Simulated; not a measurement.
Results of a calculation; reference values are marked as such.
All-electron atom: Np44+ in [Kr] 4d10 4f3.

Code: a radial shooting solver on a logarithmic mesh with Libxc functionals. Model: Dirac Kohn-Sham, relativistic LDA (MacDonald-Vosko exchange, VWN5 correlation), spin-unpolarised, spherical densities, finite nucleus; open shells fill j = l - 1/2 first; Fermi nuclear charge, rms radius 5.7436 fm.

Energy parts (hartree):
| part | energy |
|---|---|
| total | -27569.0968 |
| kinetic | 33994.4559 |
| electron-nucleus | -67760.1379 |
| Hartree | 6520.3265 |
| exchange-correlation | -323.7413 |

Orbitals (lengths in bohr, moments of r in powers of bohr; <r^-3> diverges for s and p1/2):
\begin{tabular}{lrrrrr}
orbital & occ. & eigenvalue (hartree) & <r^4> & <r^-3> & <r^2> \\ \hline
1s1/2 & 2 & -4399.395 & 1.889e-07 & - & 0.0002568 \\
2s1/2 & 2 & -882.8722 & 0.00002544 & - & 0.003772 \\
2p1/2 & 2 & -855.2960 & 0.00001448 & - & 0.002590 \\
2p3/2 & 4 & -709.2149 & 0.00002763 & 36360 & 0.003750 \\
3s1/2 & 2 & -275.3375 & 0.0008802 & - & 0.02412 \\
3p1/2 & 2 & -262.7143 & 0.0007415 & - & 0.02160 \\
3p3/2 & 4 & -228.5047 & 0.001173 & 9205 & 0.02747 \\
3d3/2 & 4 & -208.4428 & 0.0007334 & 1640 & 0.02052 \\
3d5/2 & 6 & -201.4820 & 0.0008355 & 1258 & 0.02207 \\
4s1/2 & 2 & -115.9756 & 0.01460 & - & 0.1019 \\
4p1/2 & 2 & -110.2668 & 0.01431 & - & 0.09992 \\
4p3/2 & 4 & -99.91266 & 0.02056 & 2869 & 0.1204 \\
4d3/2 & 4 & -90.90288 & 0.01914 & 501.5 & 0.1138 \\
4d5/2 & 6 & -88.85018 & 0.02102 & 377.9 & 0.1195 \\
4f5/2 & 3 & -77.72137 & 0.01567 & 101.8 & 0.09932 \\
4f7/2 & 0 & -77.10607 & 0.01632 & 95.82 & 0.1016 \\
\end{tabular}

The highest occupied level is 4f5/2 at -2114.9 eV. For comparison, the ionisation energy in NIST's Atomic Spectra Database is 2140 eV (theoretical). In exact Kohn-Sham theory the highest level is minus the ionisation energy; the functional's error, spin-orbit coupling or QED terms that a run lacks, the filling of open shells and the uncertainty of a tabulated value can all part the two.

Beside tabulated values, note that spin-unpolarised runs miss the spin-polarisation part of the exchange energy of open shells.

Timing: the run behind this took 0.1 s of wall time on one thread (processor not recorded).
